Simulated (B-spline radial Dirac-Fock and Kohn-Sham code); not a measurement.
Calculated with an atomic code on a B-spline grid, using the independent-particle Dirac-Slater model, thresholds from Dirac-Fock. Kinetic energies are from the vacuum level. Open shells are spread statistically over j, without multiplet splitting. Without correlation, outer binding energies are uncertain by a few eV, most for open f shells.

**Question.** A free atom or ion in its tabulated ground configuration is ionised with 866 eV photons and gives these photoelectron lines. Identify it and assign the lines.

| kinetic energy (eV) | relative cross section |
| --- | --- |
| 422.3 | 19.4 |
| 501.7 | 20.6 |
| 536.1 | 50.9 |
| 667.9 | 67.6 |
| 674.1 | 100.0 |
| 779.7 | 3.9 |
| 804.4 | 3.5 |
| 809.3 | 7.9 |
| 825.3 | 26.3 |
| 826.2 | 33.8 |

**Answer.** Tb³⁺, [Xe] 4f8. Binding energies are hν less the kinetic energy: 4s 443.7 eV, 4p1/2 364.3 eV, 4p3/2 329.9 eV, 4d3/2 198.1 eV, 4d5/2 191.9 eV, 5s 86.33 eV, 5p1/2 61.63 eV, 5p3/2 56.74 eV, 4f5/2 40.66 eV, 4f7/2 39.79 eV.

**Question.** A free atom or ion in its tabulated ground configuration is ionised with 8500 eV photons and gives these photoelectron lines. Identify it and assign the lines.

```
kinetic energy (eV)  relative cross section
              696.1                    37.0
             1126.2                    59.0
             1721.8                   100.0
             6706.9                     9.0
             6891.1                     9.0
             7013.8                    15.5
             7329.7                     4.9
             7355.6                     6.7
             8081.3                     2.2
             8153.8                     2.0
             8181.0                     3.3
             8302.2                    0.97
             8307.0                     1.3
             8402.6                    0.43
             8426.2                    0.33
             8430.7                    0.55
```

**Answer.** Sm⁴⁺, [Xe] 4f4. Binding energies are hν less the kinetic energy: 2s 7803.9 eV, 2p1/2 7373.8 eV, 2p3/2 6778.2 eV, 3s 1793.1 eV, 3p1/2 1608.9 eV, 3p3/2 1486.2 eV, 3d3/2 1170.3 eV, 3d5/2 1144.4 eV, 4s 418.7 eV, 4p1/2 346.2 eV, 4p3/2 319.0 eV, 4d3/2 197.8 eV, 4d5/2 193.0 eV, 5s 97.44 eV, 5p1/2 73.77 eV, 5p3/2 69.35 eV.

**Question.** A free atom or ion in its tabulated ground configuration is ionised with 3660 eV photons and gives these photoelectron lines. Identify it and assign the lines.

```
kinetic energy (eV)  relative cross section
              42.27                    41.6
              564.3                    72.2
              692.3                   100.0
             2480.8                     3.9
             2624.7                     5.0
             2782.0                    11.3
             3014.4                    11.8
             3043.7                    16.3
             3349.5                     5.1
             3356.3                     6.3
             3364.8                     1.0
             3419.1                     1.1
             3451.8                     2.4
             3532.9                     1.9
             3537.4                     2.5
             3571.8                    0.22
```

**Answer.** Rn⁶⁺, [Xe] 4f14 5d10 6s2. Binding energies are hν less the kinetic energy: 3p3/2 3617.7 eV, 3d3/2 3095.7 eV, 3d5/2 2967.7 eV, 4s 1179.2 eV, 4p1/2 1035.3 eV, 4p3/2 878.0 eV, 4d3/2 645.6 eV, 4d5/2 616.3 eV, 4f5/2 310.5 eV, 4f7/2 303.7 eV, 5s 295.2 eV, 5p1/2 240.9 eV, 5p3/2 208.2 eV, 5d3/2 127.1 eV, 5d5/2 122.6 eV, 6s 88.23 eV.

Cost: one of the runs behind this took 9.4 s of wall time on one thread of Intel Xeon Platinum 8488C (Sapphire Rapids). The host was shared with other jobs, which can slow a run.
